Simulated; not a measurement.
Computed with an electronic-structure code on PBE0-D4/def2-TZVP structures; ΔE is electronic, products minus reactants. CBS: MP2 limit from def2 TZ/QZ plus the TZ coupled-cluster correction, frozen cores. This one scheme is used for every species. Functionals use def2-TZVPP. B3LYP here is the variant with VWN-RPA as its local correlation; programs differ in this. Each species was taken in one conformer, which may not be the lowest.

Consider the formal exchange of groups at a B–O bond: `BOB` + `C[SiH2]B[SiH3]` → `B[SiH2]B[SiH2]C` + `BO`.

CCSD(T)/CBS gives +28.9 kcal/mol.

(1) Another level gave +30.4 kcal/mol. Which?
A. CCSD(T)/def2-TZVPP
B. PBE/def2-TZVPP
C. HF/def2-TZVPP
D. B3LYP/def2-TZVPP

Largest T1 diagnostic among the species: 0.015.

Answers

(1) D. B3LYP 30.4, PBE 25.0, CCSD(T)/def2-TZVPP 29.0, HF/def2-TZVPP 35.9 kcal/mol.

From PBE to PBE0 (25 % exact exchange), in def2-TZVPP and without D4, ΔE moves by +2.2 kcal/mol. The D4 term adds −1.0 kcal/mol with B3LYP and −0.6 kcal/mol with PBE0; it sums over pairs of atoms, weighted by their polarisabilities, and B3LYP, whose exchange is more repulsive, gets the larger term.

CCSD(T)/CBS has its own doubt, a few kJ/mol and more with outer-core shells, so smaller differences from it don't rank the levels.

Wall times of runs on species here (5 to 15 atoms): PBE0-D4/def2-TZVPP single point (4 runs), 0.65 to 5.5 s each; CCSD(T)/def2-TZVPP single point (4 runs), 2.5 s to 9.3 min each. They ran on 2 to 4 threads of various AMD EPYC, Arm Neoverse and Intel Xeon processors (where recorded). Some hosts were shared, so the times are rough. The program was a development build.
